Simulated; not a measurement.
Reactions of CH$_{7}$SbSi, SMILES `[CH3][SbH][SiH3]`.

Computed with an electronic-structure code on PBE0-D4/def2-TZVP structures; ΔE is electronic, products minus reactants. CCSD(T)/CBS is the MP2 limit (def2-TZVPP, def2-QZVPP) plus CCSD(T) − MP2 in def2-TZVPP, frozen cores. This one scheme is used for every species, atoms too. DFT in def2-TZVPP. B3LYP here is the variant with VWN-RPA as its local correlation; programs differ in this. No spin–orbit coupling; open shells (•) take unrestricted orbitals. Spin–orbit coupling would lower the free atoms: a little for Cl. Elements past krypton have def2 core potentials. Bonds to Sb, Se, Ti are less sure, by a few kJ/mol each and by 10 to 20 or more in all where they break to atoms, as the def2 sets lack core-valence functions. Scalar relativity is left out up to krypton. Each species was taken in one conformer, which may not be the lowest.

```
                                                                                     reaction  B3LYP-D4 (kJ/mol)  MP2/CBS(def2) (kJ/mol)  PBE-D4 (kJ/mol)
                                      `[CH3][SbH][SiH3]` + `[OH]`• → `[CH3][Sb][SiH3]`• + H₂O               -221                    -257             -235
                                      `[CH3][SbH][SiH3]` + ethanol → `CC[O][SbH][SiH3]` + CH₄                -32                     -23              -25
                                                `[CH3][SbH][SiH3]` → `[CH3][SbH2]` + `[SiH2]`                265                     295              279
                           `[CH3][SbH][SiH3]` + `F[SiH2]P` → `F[SiH2]P[SiH3]` + `[CH3][SbH2]`                  7                       9                6
`[CH3][SbH][SiH3]` + `[OH][Ti]([F])([Cl])[SeH]` → `C[Se][Ti]([OH])([F])[Cl]` + `[SiH3][SbH2]`                 16                      21               16
                                          `[CH3][SbH][SiH3]` + Cl• → `[CH3][Sb][SiH3]`• + HCl               -149                    -165             -163
                                         `[CH3][SbH][SiH3]` + CH₃SH → `C[S][SbH][CH3]` + SiH₄                -22                     -24              -15
```

Q: Give the CCSD(T)/CBS values in the same order. (An estimate is asked.)

A: The calculation gave: -232, -24, 272, 8, 20, -153, -20 kJ/mol.

Largest T1 diagnostic: 0.023, for `[OH][Ti]([F])([Cl])[SeH]`.

Wall-clock times of runs on species here (2 to 14 atoms): PBE-D4/def2-TZVPP single point (18 runs), 0.25 to 4.6 s each on 2 to 4 threads, plus one NVIDIA H100 GPU for 2 of the runs; B3LYP-D4/def2-TZVPP single point (18 runs), 0.25 to 12 s each on 2 to 4 threads, plus one NVIDIA H100 GPU for 2 of the runs; CCSD(T)/def2-TZVPP single point (18 runs), 0.25 s to 9.7 min each on 2 to 4 threads, plus one NVIDIA H100 GPU for 3 of the runs; PBE0-D4/def2-TZVP vibrational analysis (14 runs), 0.8 s to 3.6 min each on 2 to 4 threads. They ran on various AMD EPYC, Arm Neoverse and Intel Xeon processors (where recorded). Some hosts and some GPUs were shared with other jobs. The program was a development build.
